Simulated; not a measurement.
Coulomb parameter of the 6d shell of the bohrium ion Bh+ in the model configuration [Rn] 5f14 6d5 7s1, as a second difference U = [E(n + 1) + E(n - 1) - 2 E(n)] / (1)^2 with all orbitals relaxed. "Bare": the charge of the atom changes with n. "Screened": the 7s shell takes up the change at fixed total charge, which measures U(6d,6d) + U(7s,7s) - 2 U(6d,7s). Calculated with a radial shooting solver on a logarithmic mesh with Libxc functionals: scalar-relativistic Kohn-Sham, SCAN, spin-unpolarised, spherical densities, finite nucleus; meta-GGA in the generalised Kohn-Sham scheme; Fermi nuclear charge, rms radius 5.97 fm (estimated from 0.836 A^(1/3) + 0.57 fm).

| case | configuration | E - E(n) (eV) |
|---|---|---|
| start | [Rn] 5f14 6d5 7s1 | 0.000 |
| bare +1 | [Rn] 5f14 6d6 7s1 | -7.918 |
| bare -1 | [Rn] 5f14 6d4 7s1 | 16.983 |
| screened +1 | [Rn] 5f14 6d6 | 2.535 |
| screened -1 | [Rn] 5f14 6d4 7s2 | -2.354 |

U(bare) = 9.065 eV, U(screened by 7s) = 0.182 eV, against the Slater integral F0(6d,6d) = 11.891 eV with frozen orbitals.

Time and hardware: 5 timed runs behind this took 0.22 to 0.24 s of wall time each (median 0.23 s), on one thread (processor not recorded).
